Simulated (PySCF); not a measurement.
Sn(Me)2(OEt)(NH2), SMILES CC[O][Sn]([CH3])([CH3])[NH2] (C4H13NOSn), singlet, GFN2-xTB optimised geometry.

```
20

C     -0.08     1.72     1.67
C     -1.43     1.37     1.08
O     -1.37     0.49     0.00
Sn    -0.66    -1.39     0.00
C     -1.67    -2.14    -1.80
C      1.54    -1.39     0.00
N     -1.25    -2.13     1.83
H      0.36     0.82     2.11
H     -0.19     2.47     2.44
H      0.58     2.09     0.90
H     -1.91     2.28     0.69
H     -2.08     0.97     1.87
H     -1.23    -3.08    -2.10
H     -1.56    -1.41    -2.59
H     -2.73    -2.28    -1.59
H      1.90    -1.36     1.02
H      1.91    -2.28    -0.49
H      1.89    -0.51    -0.54
H     -2.23    -1.95     2.02
H     -1.12    -3.13     1.93
```

Density from PBE0/def2-SVP, def2 effective core potentials past Kr run with PySCF at that geometry. The core electrons that the potentials of Sn replace are not part of the density.

Minimum of the electron density along straight lines between bonded atoms, close to the bond critical point (lines longer than 1.1 times the sum of covalent radii, or with two minima, are not listed):

```
bond    length / Å  ρ at the minimum / e bohr⁻³  ∇²ρ there / e bohr⁻⁵  position (fraction from the first atom)
------  ----------  ---------------------------  --------------------  ---------------------------------------
C1–C2        1.520                        0.251                   [?]                                     0.50
C2–O3        1.395                        0.265                   [?]                                     0.34
O3–Sn4       2.010                        0.099                   [?]                                     0.49
Sn4–C5       2.198                        0.094                  0.12                                     0.50
Sn4–C6       2.194                        0.095                  0.12                                     0.50
Sn4–N7       2.065                        0.103                  0.37                                     0.50
C1–H8        1.089                        0.275                 -1.00                                     0.62
C1–H9        1.086                        0.275                 -1.00                                     0.62
C1–H10       1.087                        0.276                 -1.01                                     0.62
C2–H11       1.097                        0.280                 -1.04                                     0.63
C2–H12       1.097                        0.279                 -1.03                                     0.62
C5–H13       1.084                        0.274                 -0.99                                     0.63
C5–H14       1.082                        0.275                 -1.01                                     0.63
C5–H15       1.084                        0.274                 -1.00                                     0.63
C6–H16       1.084                        0.275                 -1.01                                     0.63
C6–H17       1.083                        0.274                 -1.00                                     0.63
C6–H18       1.084                        0.274                 -1.00                                     0.63
N7–H19       1.014                        0.329                 -1.49                                     0.76
N7–H20       1.013                        0.329                 -1.49                                     0.76
```

Q: Fill in the missing entries.

A: 
- C1–C2, ∇²ρ there / e bohr⁻⁵: -0.59
- C2–O3, ∇²ρ there / e bohr⁻⁵: -0.41
- O3–Sn4, ∇²ρ there / e bohr⁻⁵: 0.52
